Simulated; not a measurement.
## Energy profile

The step: CH₆FGeN ([CH3][NH][GeH2][F]) → CH₅GeN ([CH3][N][GeH2]) + HF; bonds formed: F2–H5; bonds broken: Ge1–F2, N3–H5 (atoms numbered as in the saddle structure below).

```
atom    x (Å)    y (Å)    z (Å)
 Ge1  -0.2634  -1.3196   0.4260
  F2   1.3854  -1.3754  -1.2538
  N3   0.4805   0.2281   0.2221
  C4  -0.2453   1.4641   0.0494
  H5   1.2354  -0.4299  -0.7270
  H6   0.4955  -2.5290   0.9512
  H7  -1.7963  -1.4997   0.3329
  H8   0.0606   2.1933   0.8078
  H9  -1.3367   1.3641   0.1179
 H10  -0.0158   1.9043  -0.9265
```

Electronic energies by CCSD(T) at an estimated basis limit (MP2 extrapolated from triple and quadruple zeta, plus CCSD(T) − MP2 in triple zeta), on PBE0-D4/def2-TZVP structures; CH₆FGeN, closed shell; no counterpoise correction. Program: an electronic-structure code. Basis: def2-TZVPP and def2-QZVPP. Cores are frozen in the correlated methods. Filled d shells of the heavier atoms are correlated. The def2 sets are not built for correlating such inner shells, so the correlated values are less sure here. Extrapolation: Hartree–Fock as exp(−7.88 √X), correlation as X^−2.97.

Q: Give the profile in kJ/mol, counted from the start structure. (Judge from chemistry; the value comes from the calculation.)

A: The calculation gives:
```
                                                                                                         point  kJ/mol
                                                                                               start structure     0.0
                                                                                                        saddle   284.6
                                                                                                 end structure   228.1
separated: CH₅GeN (linked as [CH3][N][GeH2]; Ge1, N3, C4, H6, H7, H8, H9, H10; singlet) + HF (F2, H5; singlet)   285.3
```

No T1 diagnostic of these runs exceeds 0.020. The restricted Hartree–Fock reference is unstable towards an unrestricted one at one or more of these structures.

For scale, one of the runs: CCSD(T)/def2-TZVPP, 225 basis functions, launched by `dft run in.yaml --threads 4 --pin off --events-out ev --progress --plain --max-ram 9574MiB`. Hardware: 4 CPU threads of an Arm Neoverse V1, shared host. Wall time 2.7 min; peak host memory 3.9 GiB.
